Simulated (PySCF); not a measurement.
Al2Br2Cl4, neutral, multiplicity 1. Atoms are numbered in the order given.

```xyz
8

Al     1.6613     0.0000    -0.0008
Al    -1.6613     0.0000    -0.0008
Br     0.0000     1.7729     0.0043
Cl     2.6815     0.0000     1.8197
Cl     2.6698     0.0000    -1.8279
Br     0.0000    -1.7729     0.0043
Cl    -2.6815     0.0000     1.8197
Cl    -2.6698     0.0000    -1.8279
```
Charge 0, spin multiplicity 1.

The structure is a stationary point at PBE0-D3(BJ)/def2-SVP. The isomer is the one that the SMILES or the coordinates give; other isomers of the formula were not compared.

Level of theory: PBE/def2-SVP (PySCF).

ESP charges are fitted to the potential on shells at 1.4 to 2.0 van der Waals radii. Atomic charges (e):

```tsv
atom	Löwdin	IAO	ESP fit	Mulliken	meta-Löwdin
Al1	-0.12	0.73	?	0.60	0.62
Al2	-0.12	0.73	?	0.60	0.62
Br3	0.14	-0.11	?	-0.20	-0.11
Cl4	-0.01	-0.31	?	-0.20	-0.25
Cl5	-0.01	-0.31	?	-0.20	-0.25
Br6	0.14	-0.11	?	-0.20	-0.11
Cl7	-0.01	-0.31	?	-0.20	-0.25
Cl8	-0.01	-0.31	?	-0.20	-0.25
```

Task: Some entries are withheld; supply them. (An estimate is asked for; the answer gives what the named calculation found.)

Result: 
- Al1, ESP fit: 0.30
- Al2, ESP fit: 0.30
- Br3, ESP fit: 0.02
- Cl4, ESP fit: -0.16
- Cl5, ESP fit: -0.16
- Br6, ESP fit: 0.02
- Cl7, ESP fit: -0.16
- Cl8, ESP fit: -0.16
